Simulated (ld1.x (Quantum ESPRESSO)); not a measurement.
**protactinium (Pa) TM semilocal: all-electron and pseudo phase curves**

```json
{"Element": "Pa", "Generator": "ld1.x (Quantum ESPRESSO) 7.5", "Type": "norm-conserving Troullier–Martins (semilocal form)", "Functional": "Wu–Cohen", "Relativity": "scalar-relativistic", "Frozen core": "[Rn]", "Valence charge": "5", "Reference configuration": "5f2 6d2 7s1 7p0", "Partial waves": "7s (bound): rc 2.60 bohr; 6d (bound): rc 3.85 bohr; 5f (bound): rc 1.90 bohr; 7p (bound, empty): rc 4.00 bohr", "Local potential": "the p channel", "Core correction": "a·sin(br)/r model core inside 1.40 bohr"}
```

The phase is arctan(r·u′/u) with u = r·R(r), unwrapped; energies in Ry, scanned from -2 to 5 Ry. A pole is an energy at which the radial function vanishes at the test radius. The pseudo phase is shifted by a multiple of π to meet the all-electron one at the reference energy, and phase errors are pseudo minus all-electron; the curves can meet again beyond the range given. Levels narrower than the energy grid can be missing from the lists of poles.

**Question.** For each channel, where are the poles, and over which energies does the pseudopotential scatter like the atom?

**Answer.**

| channel | radius (bohr) | reference energy (Ry) | poles, all-electron | poles, pseudo | unbroken range about the reference energy with phases within 0.05 rad | phase error 1 Ry above the reference energy (rad) |
| --- | --- | --- | --- | --- | --- | --- |
| s | 4.35 | -0.28 | 0.33, 3.64 | 0.15, 0.66, 4.46 | below 0.1 | -3.053 |
| p | 4.35 | -0.07 | -1.57, 1.16, 4.79 | 0.83, 2.63 | -1.5 to 0.2 | -0.102 |
| d | 4.35 | -0.14 | 0.10, 2.56 | 0.10, 2.46 | below 1.0 | -0.020 |
| f | 4.35 | -0.11 | -0.09, 1.77, 4.74 | -0.09, 1.80, 4.90 | below 2.7 | +0.021 |

Phases in the d channel:

```tsv
E (Ry)	all-electron	pseudo
-2.00	1.403	1.403
-1.52	1.375	1.375
-1.04	1.326	1.325
-0.56	1.180	1.180
-0.08	-1.240	-1.240
0.40	-1.753	-1.755
0.88	-2.160	-2.183
1.36	-4.140	-4.191
1.84	-4.565	-4.581
2.32	-4.678	-4.691
2.80	-4.744	-4.762
3.28	-4.811	-4.846
3.76	-4.927	-5.073
4.24	-5.547	-7.147
4.72	-7.500	-7.681
```

Timing: the run behind this took 2.9 s on one thread (processor not recorded).
